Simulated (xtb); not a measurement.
xtb input (GFN2-xTB):

```bash
xtb mol.xyz --gfn 2 --sp --chrg 0 --uhf 1
```
mol.xyz:
```
7

C     -1.16288243    -0.16046339    -0.48978034
C      0.27859612    -0.13997124    -0.19633889
Cl     0.91530387     1.56612668    -0.20792703
Cl     1.11900840    -1.07001425    -1.47020717
Cl     0.64798269    -0.85273675     1.40864495
Cl    -2.28122760     0.48689446     0.59856049
H     -1.51242710    -0.41198434    -1.47749531
```

Output:

```
           -------------------------------------------------
          |                Calculation Setup                |
           -------------------------------------------------

           -------------------------------------------------
          |                 G F N 2 - x T B                 |
           -------------------------------------------------

        Reference                      10.1021/acs.jctc.8b01176
      * Hamiltonian:
        H0-scaling (s, p, d)           1.850000    2.230000    2.230000
        zeta-weighting                 0.500000
      * Dispersion:
        s8                             2.700000
        a1                             0.520000
        a2                             5.000000
        s9                             5.000000
      * Repulsion:
        kExp                           1.500000    1.000000
        rExp                           1.000000
      * Coulomb:
        alpha                          2.000000
        third order                    shell-resolved
        anisotropic                    true
        a3                             3.000000
        a5                             4.000000
        cn-shift                       1.200000
        cn-exp                         4.000000
        max-rad                        5.000000

          ...................................................
          :                      SETUP                      :
          :.................................................:
          :  # basis functions                  49          :
          :  # atomic orbitals                  45          :
          :  # shells                           17          :
          :  # electrons                        37          :
          :  max. iterations                   250          :
          :  Hamiltonian                  GFN2-xTB          :
          :  restarted?                      false          :
          :  GBSA solvation                  false          :
          :  PC potential                    false          :
          :  electronic temp.          300.0000000     K    :
          :  accuracy                    1.0000000          :
          :  -> integral cutoff          0.2500000E+02      :
          :  -> integral neglect         0.1000000E-07      :
          :  -> SCF convergence          0.1000000E-05 Eh   :
          :  -> wf. convergence          0.1000000E-03 e    :
          :  Broyden damping             0.4000000          :
          :  net charge                          0          :
          :  unpaired electrons                  1          :
          ...................................................

 iter      E             dE          RMSdq      gap      omega  full diag
   1    -22.9121116 -0.229121E+02  0.513E+00    3.26       0.0  T
   2    -22.9488358 -0.367243E-01  0.395E+00    3.24       1.0  T
   3    -22.9689151 -0.200792E-01  0.202E+00    3.42       1.0  T
   4    -22.9705695 -0.165441E-02  0.208E-01    3.49       1.0  T
   5    -22.9706588 -0.892839E-04  0.922E-02    3.43       1.0  T
   6    -22.9706735 -0.147031E-04  0.599E-02    3.44       1.0  T
   7    -22.9706768 -0.334165E-05  0.439E-02    3.43       1.0  T
   8    -22.9706835 -0.665875E-05  0.239E-02    3.43       1.6  T
   9    -22.9706856 -0.213723E-05  0.127E-02    3.43       3.0  T
  10    -22.9706861 -0.504240E-06  0.777E-03    3.43       4.9  T
  11    -22.9706863 -0.226859E-06  0.333E-03    3.43      11.3  T
  12    -22.9706864 -0.412734E-07  0.171E-03    3.43      22.1  T
  13    -22.9706864 -0.995918E-08  0.886E-04    3.43      42.7  T
  14    -22.9706864 -0.263659E-08  0.360E-04    3.43     105.0  T

   *** convergence criteria satisfied after 14 iterations ***

         #    Occupation            Energy/Eh            Energy/eV
      -------------------------------------------------------------
         1        2.0000           -1.0939452             -29.7678
       ...           ...                  ...                  ...
        13        2.0000           -0.4653952             -12.6640
        14        2.0000           -0.4648167             -12.6483
        15        2.0000           -0.4524828             -12.3127
        16        2.0000           -0.4515003             -12.2859
        17        2.0000           -0.4506616             -12.2631
        18        2.0000           -0.4484587             -12.2032
        19        1.0000           -0.3766162             -10.2482 (HOMO)
        20                         -0.2506237              -6.8198 (LUMO)
        21                         -0.2052235              -5.5844
        22                         -0.1830874              -4.9821
        23                         -0.1617362              -4.4011
        24                         -0.0428964              -1.1673
       ...                                ...                  ...
        45                          0.2496665               6.7938
      -------------------------------------------------------------
                  HL-Gap            0.1259924 Eh            3.4284 eV
             Fermi-level           -0.3630787 Eh           -9.8799 eV

 SCC (total)                   0 d,  0 h,  0 min,  0.010 sec
 SCC setup                      ...        0 min,  0.000 sec (  1.064%)
 Dispersion                     ...        0 min,  0.000 sec (  0.497%)
 classical contributions        ...        0 min,  0.000 sec (  0.198%)
 integral evaluation            ...        0 min,  0.001 sec ( 15.183%)
 iterations                     ...        0 min,  0.006 sec ( 56.974%)
 molecular gradient             ...        0 min,  0.002 sec ( 24.788%)
 printout                       ...        0 min,  0.000 sec (  1.188%)

         :::::::::::::::::::::::::::::::::::::::::::::::::::::
         ::                     SUMMARY                     ::
         :::::::::::::::::::::::::::::::::::::::::::::::::::::
         :: total energy             -22.915042580473 Eh    ::
         :: gradient norm              0.020117824040 Eh/a0 ::
         :: HOMO-LUMO gap              3.428428250985 eV    ::
         ::.................................................::
         :: SCC energy               -22.970681891836 Eh    ::
         :: -> isotropic ES            0.012337109919 Eh    ::
         :: -> anisotropic ES          0.000325725913 Eh    ::
         :: -> anisotropic XC          0.003684882750 Eh    ::
         :: -> dispersion             -0.008232394110 Eh    ::
         :: repulsion energy           0.055639311362 Eh    ::
         :: add. restraining           0.000000000000 Eh    ::
         :: total charge               0.000000000000 e     ::
         :::::::::::::::::::::::::::::::::::::::::::::::::::::

           -------------------------------------------------
          |                Property Printout                |
           -------------------------------------------------

    * Orbital Energies and Occupations

         #    Occupation            Energy/Eh            Energy/eV
      -------------------------------------------------------------
         1        2.0000           -1.0939452             -29.7678
       ...           ...                  ...                  ...
         7        2.0000           -0.5811584             -15.8141
         8        2.0000           -0.5698724             -15.5070
         9        2.0000           -0.5673199             -15.4376
        10        2.0000           -0.5309048             -14.4467
        11        2.0000           -0.4976753             -13.5424
        12        2.0000           -0.4681943             -12.7402
        13        2.0000           -0.4653952             -12.6640
        14        2.0000           -0.4648167             -12.6483
        15        2.0000           -0.4524828             -12.3127
        16        2.0000           -0.4515003             -12.2859
        17        2.0000           -0.4506616             -12.2631
        18        2.0000           -0.4484587             -12.2032
        19        1.0000           -0.3766162             -10.2482 (HOMO)
        20                         -0.2506237              -6.8198 (LUMO)
        21                         -0.2052235              -5.5844
        22                         -0.1830874              -4.9821
        23                         -0.1617362              -4.4011
        24                         -0.0428964              -1.1673
        25                         -0.0271550              -0.7389
        26                         -0.0269703              -0.7339
        27                         -0.0207077              -0.5635
        28                         -0.0201870              -0.5493
        29                         -0.0198853              -0.5411
        30                         -0.0190451              -0.5182
       ...                                ...                  ...
        45                          0.2496665               6.7938
      -------------------------------------------------------------
                  HL-Gap            0.1259924 Eh            3.4284 eV
             Fermi-level           -0.3630787 Eh           -9.8799 eV

     #   Z          covCN         q      C6AA      α(0)
     1   6 C        2.921    -0.012    28.305     8.725
     2   6 C        3.657     0.222    17.384     5.985
     3  17 Cl       1.162    -0.115   102.754    15.508
     4  17 Cl       1.192    -0.103   102.378    15.480
     5  17 Cl       1.172    -0.101   102.327    15.476
     6  17 Cl       0.917     0.000    99.178    15.236
     7   1 H        0.926     0.108     1.717     2.049

 Mol. C6AA /au·bohr⁶  :       2612.566327
 Mol. C8AA /au·bohr⁸  :      99860.860227
 Mol. α(0) /au        :         78.458483

Wiberg/Mayer (AO) data.
largest (>0.10) Wiberg bond orders for each atom

 ---------------------------------------------------------------------------
     #   Z sym  total        # sym  WBO       # sym  WBO       # sym  WBO
 ---------------------------------------------------------------------------
     1   6 C    3.456 --     6 Cl   1.270     2 C    1.103     7 H    0.957
     2   6 C    3.928 --     1 C    1.103     4 Cl   0.963     5 Cl   0.945
                             3 Cl   0.893
     3  17 Cl   1.088 --     2 C    0.893
     4  17 Cl   1.091 --     2 C    0.963
     5  17 Cl   1.096 --     2 C    0.945
     6  17 Cl   1.367 --     1 C    1.270
     7   1 H    0.988 --     1 C    0.957
 ---------------------------------------------------------------------------

Topologies differ in total number of bonds
Writing topology from bond orders to xtbtopo.mol

molecular dipole:
                 x           y           z       tot (Debye)
 q only:       -0.705      -0.108      -0.310
   full:       -0.552       0.004      -0.170       1.468
molecular quadrupole (traceless):
                xx          xy          yy          xz          yz          zz
 q only:        1.072       0.376      -1.241       1.713       0.364       0.169
  q+dip:        1.647       0.451      -1.746       2.330       0.176       0.099
   full:        0.820       0.264      -1.113       1.589       0.161       0.292

           -------------------------------------------------
          | TOTAL ENERGY              -22.915042580473 Eh   |
          | GRADIENT NORM               0.020117824040 Eh/α |
          | HOMO-LUMO GAP               3.428428250985 eV   |
           -------------------------------------------------

------------------------------------------------------------------------
------------------------------------------------------------------------
 total:
 SCF:
Note: The following floating-point exceptions are signalling: IEEE_UNDERFLOW_FLAG IEEE_DENORMAL
normal termination of xtb
```
